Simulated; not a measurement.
Reaction (formal exchange of groups at a Ga–C bond): `C=CN[CH2][GaH2]` + `OBCl` → `O[B](Cl)[GaH2]` + `C=CNC`

Calculated with an electronic-structure code (gas phase, PBE0-D4/def2-TZVP geometries, no zero-point term in ΔE). CCSD(T)/CBS adds triple-zeta CCSD(T) − MP2 to the extrapolated MP2 energy (def2 sets, frozen cores). This one scheme is used for every species. Functionals use def2-TZVPP. For Ga outer-core shells are correlated without core-valence functions, which leaves a few kJ/mol of doubt a bond. Scalar relativity is left out up to krypton. Each species was taken in one conformer, which may not be the lowest.

`C=CN[CH2][GaH2]`:

Z-matrix (Å, degrees):
```
C
Ga 1 2.267
C 1 1.391 2 94.3
H 1 1.088 2 83.2 3 -117.7
H 1 1.082 2 124.6 3 127.4
C 2 2.069 1 77.9 3 42.8
H 2 1.579 1 108.2 3 159.3
H 2 1.582 1 109.5 3 -67.3
N 3 1.318 1 121.0 2 -40.0
H 3 1.087 1 122.3 2 133.7
H 6 1.090 2 117.3 1 -158.1
H 6 1.096 2 110.3 1 77.4
H 9 1.006 3 119.5 1 177.7
```

`OBCl`:

Cartesian coordinates in Å:
```
O -0.633 0.451 0.723
B 0.147 -0.387 0.028
Cl 0.875 0.104 -1.504
H -0.746 1.313 0.308
H 0.357 -1.481 0.445
```

`O[B](Cl)[GaH2]`:

Cartesian coordinates in Å:
```
O -0.053 0.773 1.576
B -0.421 0.035 0.515
Cl -2.004 -0.796 0.565
Ga 0.766 -0.195 -1.196
H -0.702 0.786 2.291
H 0.620 0.774 -2.426
H 1.794 -1.377 -1.325
```

`C=CNC`:

Cartesian coordinates in Å:
```
C 1.971 0.306 0.036
C 0.654 0.512 -0.013
N -0.303 -0.365 -0.468
C -1.638 -0.295 0.074
H 2.417 -0.641 -0.247
H 2.635 1.103 0.340
H 0.245 1.474 0.286
H 0.035 -1.302 -0.623
H -1.710 -0.628 1.119
H -1.993 0.737 0.026
H -2.313 -0.903 -0.530
```

```
             level  ΔE (kJ/mol)  difference from CCSD(T)/CBS
         r2SCAN-D4         44.4                          4.9
               PBE         31.4                         -8.1
              PBE0         32.9                         -6.6
    MP2/def2-TZVPP         52.3                         12.8
SCS-MP2/def2-TZVPP         40.5                          1.0
   CCSD/def2-TZVPP         34.7                         -4.8
    MP2/def2-QZVPP         50.4                         10.9
SCS-MP2/def2-QZVPP         38.3                         -1.2
      HF/CBS(def2)          4.1                        -35.4
    CCSD/CBS(def2)         32.3                         -7.2
       CCSD(T)/CBS         39.5                            0
```

Largest T1 diagnostic among the species: 0.015.

In def2-TZVPP, CCSD(T) changes the Hartree–Fock value by +36.3 kJ/mol (the triples alone add +7.2 kJ/mol) and MP2 changes it by +46.7 kJ/mol. The D4 term adds +9.7 kJ/mol with B3LYP and +5.0 kJ/mol with PBE0; it sums over pairs of atoms, weighted by their polarisabilities, and B3LYP, whose exchange is more repulsive, gets the larger term.

B3LYP here is the variant with VWN-RPA as its local correlation; programs differ in this.

CCSD(T)/CBS has its own doubt, a few kJ/mol and more with outer-core shells, so smaller differences from it don't rank the levels.

Wall times of runs on species here (5 to 13 atoms): PBE0-D4/def2-TZVPP single point (4 runs), 0.95 to 3 s each on 2 to 4 threads, plus one NVIDIA H100 GPU for one of the runs; r2SCAN-D4/def2-TZVPP single point (4 runs), 1.6 to 5.5 s each on 2 to 4 threads, plus one NVIDIA H100 GPU for one of the runs; MP2/def2-QZVPP single point (3 runs), 8 to 26 s each on 2 to 4 threads, plus one NVIDIA H100 GPU for one of the runs; PBE0-D4/def2-TZVP relaxation (4 runs), 8.5 to 29 s each on 2 to 4 threads, plus one NVIDIA H100 GPU for one of the runs; PBE0-D4/def2-TZVP vibrational analysis (3 runs), 42 s to 2.2 min each on 2 to 4 threads; CCSD(T)/def2-QZVPP single point, 4.8 min on 2 threads. The processor was AMD EPYC 7R13 (where recorded). Some hosts and some GPUs were shared with other jobs. The program was a development build.
